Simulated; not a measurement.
Results of a calculation; reference values are marked as such.
Effect of the nuclear size on the lawrencium ion Lr+, [Rn] 5f14 7s2. Code: a radial shooting solver on a logarithmic mesh with Libxc functionals. Model: Dirac Kohn-Sham, PBE, spin-unpolarised, spherical densities, finite nucleus; Fermi nuclear charge, rms radius 5.95 fm. The rms radius is varied about that value; shifts are against it.

| rms radius (fm) | total energy shift (eV) | density at nucleus (e/bohr^3) | 1s1/2 shift (meV) | 2s1/2 shift (meV) | 5p1/2 shift (meV) | 6s1/2 shift (meV) | 6p1/2 shift (meV) | 7s1/2 shift (meV) | 7p1/2 (empty) shift (meV) |
|---|---|---|---|---|---|---|---|---|---|
| 5.334 | -211 | 1.707e+07 | -78300 | -15000 | -29.0 | -53.3 | -1.07 | -3.97 | 1.41 |
| 5.6849 | -90.7 | 1.628e+07 | -33700 | -6440 | -12.5 | -22.9 | -0.463 | -1.71 | 0.605 |
| 5.9465 | 0 | 1.574e+07 | 0.000 | 0.000 | 0.000 | 0.000 | 0.000 | 0.000 | 0.000 |
| 6.3509 | 142 | 1.499e+07 | 52900 | 10100 | 19.7 | 35.9 | 0.738 | 2.68 | -0.948 |
| 6.9098 | 343 | 1.407e+07 | 127000 | 24300 | 47.5 | 86.5 | 1.80 | 6.44 | -2.28 |

Slopes of the eigenvalues against <r^2> in GHz/fm^2, as finite differences over the two radii next to the reference (eigenvalue slopes, not the field-shift constants of lines): 1s1/2 2610000, 2s1/2 499000, 5p1/2 970, 6s1/2 1780, 6p1/2 36.2, 7s1/2 132, 7p1/2 (empty) -46.9.

Run times: 5 timed runs behind this needed 0.24 s of wall time each, on one thread (processor not recorded).
